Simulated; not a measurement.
Cr(CH)F3 (CHCrF3). The state is a singlet with charge 0. Geometry relaxed at PBE0-D4/def2-SVP.

Cartesian coordinates in Å:
```
Cr 0.088 0.207 -0.435
C -0.195 -0.457 0.962
H -0.393 -0.920 1.938
F 1.502 1.122 -0.203
F -1.291 1.148 -0.757
F 0.288 -1.100 -1.504
```

The restricted singlet is unstable towards broken spin symmetry at other levels; at PBE0-D4/def2-SVP this wasn't settled.

Q: Estimate the harmonic wavenumbers at RKS PBE0-D4/def2-SVP (unscaled). Is this a minimum?

A: 201, 201, 289, 313, 313, 673, 673, 723, 815, 815, 1125, 3238 cm⁻¹. Yes, no mode is imaginary beyond noise. Zero-point energy 56.1 kJ/mol. Hardware: 4 threads of Intel Xeon on a shared host. Wall time 85 s.
